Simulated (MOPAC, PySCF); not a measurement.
Mo2(NH2)6, neutral singlet in the gas phase. The multiplicity was assumed; other spin states weren't computed. In the def2 sets core potentials replace the inner electrons of Mo. The geometry has D3 symmetry (within 0.05 Å) and had no frequency check at the DFT level, so a distortion to lower symmetry isn't ruled out.

Cartesian coordinates (Å):
```xyz
20

Mo    -0.0925    -0.0042     1.0999
Mo     0.0925     0.0042    -1.1000
N      1.6932    -0.6216     1.6328
H      2.5156    -0.7375     1.0303
H      1.9533    -0.7753     2.6146
N     -0.5026     1.8821     1.4578
H     -0.6237     2.2490     2.4096
H     -0.7279     2.6099     0.7705
N     -1.5646    -1.2775     1.3564
H     -1.9936    -1.8819     0.6468
H     -1.9445    -1.5016     2.2842
N      0.4887     1.8959    -1.4446
H      0.7085     2.6206    -0.7522
H      0.6069     2.2704    -2.3939
N     -1.6886    -0.6226    -1.6372
H     -2.5102    -0.7488    -1.0355
H     -1.9476    -0.7713    -2.6201
N      1.5740    -1.2563    -1.3652
H      1.9556    -1.4711    -2.2945
H      2.0074    -1.8624    -0.6599
```
Charge 0, spin multiplicity 1.

All levels are single points at this geometry (PBE-D3(BJ)/def2-SVP); Pople sets use spherical d functions. Orbital energies aren't observables, and empty levels follow the basis.

```
level                                HOMO (eV)  LUMO (eV)  gap (eV)  dipole (D)  vertical IE, Delta-SCF (eV)
-----------------------------------  ---------  ---------  --------  ----------  ---------------------------
B3LYP-D3(BJ)/def2-SVPD in PySCF          -6.06      -0.87      5.19        0.00                            –
TPSSh-D3(BJ)/def2-SVPD in PySCF          -5.60      -1.02      4.58        0.00                            –
PBE/6-31G* (LANL2DZ on Mo) in PySCF      -4.62      -1.11      3.51        0.00                            –
HF/6-31G* (LANL2DZ on Mo) in PySCF       -8.86       1.32     10.18        0.00                            –
AM1 in MOPAC                             -8.86       1.08      9.94        0.00                            –
PM6 in MOPAC                             -5.52       2.63      8.15        0.00                            –
```
